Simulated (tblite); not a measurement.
C₈H₁₂O₂.
Bonds: C1–O2, O2–C3, C3–C4 (double), C4–C5, C5–C6, C6–O7, C5–C8 (double), C8–C9, C9–C10, C3–C10. Hydrogens: H11, H12, H13 on C1; H14 on C4; H15, H16 on C6; H17 on O7; H18 on C8; H19, H20 on C9; H21, H22 on C10.

Structure optimised with GFN2-xTB, isolated species.

(1) What internal coordinates does the optimisation give?

## Answers

(1) 
```tsv
bond	length (Å)
C1–O2	1.407
O2–C3	1.359
C3=C4	1.338
C4–C5	1.455
C5–C6	1.508
C6–O7	1.406
C5=C8	1.334
C8–C9	1.501
C9–C10	1.526
C3–C10	1.506
C1–H11, C1–H12, C1–H13	1.093
C4–H14	1.078
C6–H15, C6–H16	1.099
O7–H17	0.964
C8–H18	1.079
C9–H19, C9–H20	1.094
C10–H21, C10–H22	1.093
```

Bonds in one row agree within 0.01 Å and their mean is given. A selection of angles:
```tsv
angle	degrees
C1–O2–C3	118.0
O2–C3–C4	127.1
O2–C3–C10	112.3
C4–C3–C10	120.6
C3–C4–C5	119.9
C4–C5–C6	116.5
C4–C5–C8	120.4
C6–C5–C8	123.1
C5–C6–O7	114.7
C5–C8–C9	120.8
C8–C9–C10	110.7
C3–C10–C9	110.8
H17–O7–C6	108.3
```

Torsions: C1–O2–C3–C4 0° (synperiplanar); O2–C3–C4–C5 180° (antiperiplanar); C3–C4–C5–C6 166° (antiperiplanar); C4–C5–C6–O7 167° (antiperiplanar); C4–C5–C8–C9 -2° (synperiplanar); C5–C8–C9–C10 33° (synclinal); C8–C9–C10–C3 -46° (synclinal); O2–C3–C10–C9 -149° (anticlinal); H17–O7–C6–C5 -53° (synclinal). The mirror-image conformer, all signs reversed, is as good.

The 6-membered ring C3–C4–C5–C8–C9–C10 has internal angles of 110.7° to 120.8° (sum 703°, against 720° for a flat polygon); it is puckered, 0.17 Å rms from its mean plane, widest ring torsion 46°. Of the pairs four or more bonds apart, C1···H14 is among the closest relative to their van der Waals radii: 2.59 Å, 89 % of the sum of Bondi's values. O2 (ether oxygen) is bent (angle 118.0°). The 3 C–O bonds span 1.359 Å (O2–C3, drawn single) to 1.407 Å (C1–O2, drawn single), a spread of 0.048 Å. The C–C distances run from 1.334 Å (C5=C8, drawn double) to 1.526 Å (C9–C10, drawn single), a spread of 0.192 Å.

Point group: C1 (no symmetry element, even within 0.4 Å). Its GFN2-xTB frequencies are all real (lowest 59 cm⁻¹). One conformer, not necessarily the lowest (C1–O2–C3–C4 0°, C4–C5–C6–O7 167°, C5–C6–O7–H -53°, C3–C4–C5–C6 166°, C5–C8–C9–C10 33°, C8–C9–C10–C3 -46°, O2–C3–C10–C9 -149°).

All values are computed, not measured.
